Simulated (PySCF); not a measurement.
Radon: a sound run and one with changed settings

Sound run: Rn⁺ [Xe] 4f14 5d10 6s2 6p5, Rn²⁺ [Xe] 4f14 5d10 6s2 6p4. Computed with PySCF 2.14 in def2-TZVP with the def2 core potential (60 electrons) (6s5p3d2f, 50 functions), with a scalar-relativistic core potential. The sound run starts from symmetry-adapted Hartree-Fock orbitals and uses a fine grid where one is needed.

Changed run: 6 angular points. This setting is unsound on purpose.

| species | method | sound run (hartree) | changed run (hartree) | converged |
| --- | --- | --- | --- | --- |
| Rn⁺ | UHF | -287.14746 | -287.14746 | yes |
| Rn⁺ | BP86 | -288.43198 | -296.23465 | yes |
| Rn⁺ | TPSS | -288.17809 | -296.48252 | yes |
| Rn²⁺ | UHF | -286.45504 | -286.45504 | yes |
| Rn²⁺ | BP86 | -287.69748 | -294.88858 | yes |
| Rn²⁺ | TPSS | -287.44941 | -295.12921 | yes |

Ionisation energy of Rn⁺:

```
method  sound run (eV)  changed run (eV)
   UHF          18.842            18.842
```

A coarse angular grid integrates products of high-l functions wrongly, so density functionals can shift, and the SCF can exploit the error; Hartree-Fock and MP2 need no grid.

For comparison, NIST gives 18.99 ± 0.06 eV between the lowest levels.

Timing: 16 of the runs behind this (PySCF) took 0.04 to 2.1 s of wall time each (median 0.17 s), on one thread of Arm Neoverse V2. The hosts were shared, so the times are rough. Work shared with other runs, such as the integrals, isn't counted.
